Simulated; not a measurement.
`[OH][W]([OH])([OH])(=[S])[Cl]` and `C[O][W]([OH])([OH])([OH])=[S]` differ in one atom or group.

PBE0-D4/def2-TZVP geometries, multiplicity 1. Each molecule was computed in one conformer, which needn't be the lowest.

Elements past krypton have def2 core potentials.

```
                                          property  `[OH][W]([OH])([OH])(=[S])[Cl]`
               LUMO energy (B3LYP/def2-TZVPP) / eV                            -3.08
    zero-point energy (PBE0-D4/def2-TZVP) / kJ/mol                            113.7
                 LUMO energy (PBE/def2-TZVPP) / eV                            -3.54
               HOMO energy (B3LYP/def2-TZVPP) / eV                            -7.80
                LUMO energy (PBE0/def2-TZVPP) / eV                            -2.90
size of the dipole moment (ωB97M-V/def2-TZVPP) / D                             1.54
```

Task: What does the change do to each property? (Best estimate.)

Result: the program gave:
```csv
property,`C[O][W]([OH])([OH])([OH])=[S]`,shift
LUMO energy (B3LYP/def2-TZVPP) / eV,-2.62,0.46
zero-point energy (PBE0-D4/def2-TZVP) / kJ/mol,223.4,109.7
LUMO energy (PBE/def2-TZVPP) / eV,-3.19,0.35
HOMO energy (B3LYP/def2-TZVPP) / eV,-7.24,0.56
LUMO energy (PBE0/def2-TZVPP) / eV,-2.41,0.49
size of the dipole moment (ωB97M-V/def2-TZVPP) / D,2.84,1.30
```

With PBE0 the HOMO rises by 0.57 eV and the LUMO rises by 0.49 eV, so the gap narrows by about 0.08 eV. PBE moves the HOMO by 0.54 eV and ωB97M-V by 0.58 eV. The zero-point energy changes by 109.7 kJ/mol with +12 modes. Dipoles are sizes alone; their direction can turn.

B3LYP here is the variant with VWN-RPA as its local correlation; programs differ in this.

Wall times of runs on species here (9 to 13 atoms): PBE0-D4/def2-TZVPP single point (2 runs), 3.6 to 4 s each on 3 to 4 threads, plus one NVIDIA H100 GPU for one of the runs; PBE0-D4/def2-TZVP vibrational analysis (2 runs), 58 s to 3.4 min each on 3 to 4 threads, plus one NVIDIA H100 GPU for one of the runs. The processor was Intel Xeon Platinum 8488C (where recorded). Some hosts and some GPUs were shared with other jobs. The program was a development build.
